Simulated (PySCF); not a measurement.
Geometry (Å), atoms numbered from 1 in this order:
```xyz
16

Si   -0.0020   -0.0015   -0.0528
C     0.0070   -0.0140    1.7971
C     0.0087   -0.0256    3.0149
H     0.0066   -0.0373    4.0903
C     1.7780   -0.0005   -0.6493
H     1.8180   -0.0412   -1.7495
H     2.3219   -0.8723   -0.2542
H     2.3064    0.9075   -0.3208
C    -0.8922    1.5504   -0.6234
H    -0.8881    1.6176   -1.7231
H    -0.4010    2.4503   -0.2230
H    -1.9388    1.5552   -0.2830
C    -0.8991   -1.5405   -0.6460
H    -1.9276   -1.5703   -0.2549
H    -0.3817   -2.4521   -0.3099
H    -0.9506   -1.5600   -1.7460
```

Geometry: PBE0-D3(BJ)/def2-SVP; GIAO shifts from PySCF 2.14.0 with density-fitted response routines, gas phase, non-relativistic, averaged over equivalent atoms.

At PBE0/pcSseg-1 (159 basis functions, 66 s wall time on 1 thread of an Intel Xeon, shared host):
```json
{"atoms": "Si1", "δ (ppm)": "-19.1"}
{"atoms": "C3", "δ (ppm)": "101.7"}
{"atoms": "C2", "δ (ppm)": "92.6"}
{"atoms": "C5/C9/C13", "δ (ppm)": "0.2"}
{"atoms": "H4", "δ (ppm)": "2.19"}
{"atoms": "H6/H7/H8/H10/H11/H12/H14/H15/H16", "δ (ppm)": "0.16"}
```

Referencing at the same level of theory: $^{29}$Si (351.99 ppm) and $^{13}$C (184.41 ppm) and $^{1}$H (31.27 ppm) vs TMS.

Question: What do these become at B3LYP/pcSseg-1?

Answer: 
```csv
atoms,δ at B3LYP/pcSseg-1,change
Si1,-20.1,-1.0
C3,98.8,-2.9
C2,91.5,-1.1
C5/C9/C13,0.4,+0.2
H4,2.09,-0.10
H6/H7/H8/H10/H11/H12/H14/H15/H16,0.16,+0.00
```

Scale: $^{29}$Si (337.86 ppm), $^{13}$C (179.24 ppm), $^{1}$H (31.38 ppm) against TMS (reference shieldings calculated alike).

The largest change is at C3 (carbon bonded to C, H). Cost: 159 basis functions, 39 s wall time on 1 thread of an Intel Xeon, shared host. The order of the carbon signals is the same at both levels.
